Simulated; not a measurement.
Reaction (substitution at a C–B bond): `BC(C)=S` + CH₃NH₂ → `CNC(C)=S` + BH₃

Computed with an electronic-structure code on PBE0-D4/def2-TZVP structures; ΔE is electronic, products minus reactants. CCSD(T)/CBS adds triple-zeta CCSD(T) − MP2 to the extrapolated MP2 energy (def2 sets, frozen cores). This one scheme is used for every species. DFT in def2-TZVPP. B3LYP here is the variant with VWN-RPA as its local correlation; programs differ in this. Close contacts that the SMILES don't draw, and that count in the energies: S···B 2.13 Å in `BC(C)=S`.

`BC(C)=S`:

Cartesian coordinates in Å:
```
B -0.989 0.620 0.987
C -0.103 0.218 -0.194
C 0.923 -0.724 -0.645
S -0.834 1.456 -0.965
H -2.024 0.044 1.159
H -0.539 1.341 1.832
H 0.540 -1.743 -0.530
H 1.783 -0.655 0.031
H 1.242 -0.557 -1.674
```

CH₃NH₂:

```xyz
7

C     0.071    0.306    0.473
N    -0.145   -0.725   -0.528
H     0.232    1.320    0.078
H     0.939    0.044    1.082
H    -0.789    0.344    1.146
H     0.646   -0.784   -1.155
H    -0.953   -0.506   -1.096
```

`CNC(C)=S`:

Cartesian coordinates in Å:
```
C 1.030 -0.159 1.103
N 0.843 -0.483 -0.289
C -0.227 -0.188 -1.039
C -1.343 0.520 -0.335
S -0.296 -0.589 -2.638
H 1.967 -0.602 1.438
H 1.086 0.921 1.270
H 0.226 -0.563 1.723
H 1.587 -0.951 -0.782
H -2.141 0.734 -1.039
H -0.992 1.457 0.110
H -1.738 -0.096 0.479
```

BH₃:

Cartesian coordinates in Å:
```
B 0.000 0.000 0.000
H -1.089 -0.204 0.445
H 0.165 0.873 -0.797
H 0.923 -0.669 0.353
```

```json
{"level": "PBE-D4", "ΔE (kcal/mol)": "5.8", "difference from CCSD(T)/CBS": "3.2"}
{"level": "r2SCAN-D4", "ΔE (kcal/mol)": "3.5", "difference from CCSD(T)/CBS": "0.9"}
{"level": "PBE0-D4", "ΔE (kcal/mol)": "3.6", "difference from CCSD(T)/CBS": "1.0"}
{"level": "B3LYP-D4", "ΔE (kcal/mol)": "0.8", "difference from CCSD(T)/CBS": "-1.8"}
{"level": "ωB97X-V", "ΔE (kcal/mol)": "0.0", "difference from CCSD(T)/CBS": "-2.6"}
{"level": "ωB97M-V", "ΔE (kcal/mol)": "2.1", "difference from CCSD(T)/CBS": "-0.5"}
{"level": "B2PLYP", "ΔE (kcal/mol)": "1.9", "difference from CCSD(T)/CBS": "-0.7"}
{"level": "PBE", "ΔE (kcal/mol)": "6.7", "difference from CCSD(T)/CBS": "4.1"}
{"level": "r2SCAN", "ΔE (kcal/mol)": "3.9", "difference from CCSD(T)/CBS": "1.3"}
{"level": "PBE0", "ΔE (kcal/mol)": "4.4", "difference from CCSD(T)/CBS": "1.8"}
{"level": "B3LYP", "ΔE (kcal/mol)": "2.2", "difference from CCSD(T)/CBS": "-0.4"}
{"level": "HF/def2-TZVPP", "ΔE (kcal/mol)": "-6.1", "difference from CCSD(T)/CBS": "-8.7"}
{"level": "MP2/def2-TZVPP", "ΔE (kcal/mol)": "2.2", "difference from CCSD(T)/CBS": "-0.4"}
{"level": "SCS-MP2/def2-TZVPP", "ΔE (kcal/mol)": "0.7", "difference from CCSD(T)/CBS": "-1.9"}
{"level": "CCSD/def2-TZVPP", "ΔE (kcal/mol)": "1.3", "difference from CCSD(T)/CBS": "-1.3"}
{"level": "CCSD(T)/def2-TZVPP", "ΔE (kcal/mol)": "2.5", "difference from CCSD(T)/CBS": "-0.1"}
{"level": "HF/def2-QZVPP", "ΔE (kcal/mol)": "-6.1", "difference from CCSD(T)/CBS": "-8.7"}
{"level": "MP2/def2-QZVPP", "ΔE (kcal/mol)": "2.3", "difference from CCSD(T)/CBS": "-0.3"}
{"level": "SCS-MP2/def2-QZVPP", "ΔE (kcal/mol)": "0.8", "difference from CCSD(T)/CBS": "-1.8"}
{"level": "HF/CBS(def2)", "ΔE (kcal/mol)": "-6.1", "difference from CCSD(T)/CBS": "-8.7"}
{"level": "MP2/CBS(def2)", "ΔE (kcal/mol)": "2.3", "difference from CCSD(T)/CBS": "-0.3"}
{"level": "CCSD/CBS(def2)", "ΔE (kcal/mol)": "1.4", "difference from CCSD(T)/CBS": "-1.2"}
{"level": "CCSD(T)/CBS", "ΔE (kcal/mol)": "2.6", "difference from CCSD(T)/CBS": "0"}
```

Largest T1 diagnostic among the species: 0.019.

From PBE to PBE0 (25 % exact exchange), in def2-TZVPP and without D4, ΔE moves by −2.3 kcal/mol. The D4 term adds −1.4 kcal/mol with B3LYP and −0.8 kcal/mol with PBE0; it sums over pairs of atoms, weighted by their polarisabilities, and B3LYP, whose exchange is more repulsive, gets the larger term.

CCSD(T)/CBS has its own doubt, a few kJ/mol and more with outer-core shells, so smaller differences from it don't rank the levels.

Wall times of runs on species here (4 to 12 atoms): PBE-D4/def2-TZVPP single point (4 runs), 0.65 to 2.9 s each; B3LYP-D4/def2-TZVPP single point (4 runs), 0.55 to 5 s each; r2SCAN-D4/def2-TZVPP single point (4 runs), 0.9 to 6 s each; wB97M-V/def2-TZVPP single point (4 runs), 1.5 to 13 s each; MP2/def2-QZVPP single point (3 runs), 4.9 to 35 s each; CCSD(T)/def2-TZVPP single point (4 runs), 0.85 s to 3.3 min each. They ran on 2 to 4 threads of Arm Neoverse V1 (where recorded). Some hosts were shared, so the times are rough. The program was a development build.
